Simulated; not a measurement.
The first iterations of a band of C3H6OSi (11 atoms, charge 0, multiplicity 1).

Theory: RKS PBE-D4/def2-SVP.

```yaml
movable_images: 5
climbing_image: yes
spring: 5.0 eV/Å²
optimiser: quadratic models (default)
start_path: through a guess of the saddle point
force_threshold: 0.03 eV/Å
iteration_limit: 60
end_points: relaxed
```

First end point:

```xyz
11
Properties=species:S:1:pos:R:3
Si -1.606 -1.149 -0.258
O -0.641 -0.446 0.973
C 0.423 0.303 0.666
C 1.432 1.031 1.068
C 1.246 0.858 -0.453
H -2.227 -0.077 -1.107
H -0.775 -2.065 -1.110
H -2.651 -1.911 0.492
H 2.059 1.495 1.833
H 0.866 1.708 -1.062
H 1.939 0.198 -1.021
```

Last end point:

```xyz
11
Properties=species:S:1:pos:R:3
Si -1.606 -1.055 -0.313
O -0.514 -0.222 0.661
C 0.371 0.751 0.129
C 1.577 1.099 0.924
C 1.789 0.384 -0.162
H -2.498 -0.101 -1.072
H -0.903 -1.938 -1.316
H -2.431 -1.896 0.613
H 1.963 1.571 1.835
H -0.169 1.515 -0.472
H 2.486 -0.165 -0.807
```

| iteration | highest image above the first end (eV) | largest band force component (eV/Å) |
| --- | --- | --- |
| 1 | 5.056 | 9.365 |
| 2 | 3.559 | 4.248 |
| 3 | 2.780 | 2.902 |
| 4 | 2.586 | 2.642 |
| 5 | 1.941 | 1.586 |
| 6 | 1.683 | 0.916 |
| 7 | 1.591 | 0.686 |
| 8 | 1.480 | 0.588 |

Question: Does the band converge within its limit, and where does its top end?

Answer: The run converged. It ended after 25 iterations with the highest image 2.255 eV above the first end. Neighbouring images differ by up to 2.2 eV, so the band resolves the path poorly. A vibrational analysis at the climbing image gives one clearly imaginary mode, 1327i cm⁻¹: a first-order saddle point. The orbitals stay closed-shell, which can raise the energy where a bond breaks towards radicals; this wasn't checked here.

The run took 6 min on 2 threads of Arm Neoverse N1 (shared host), peak memory 0.2 GiB.
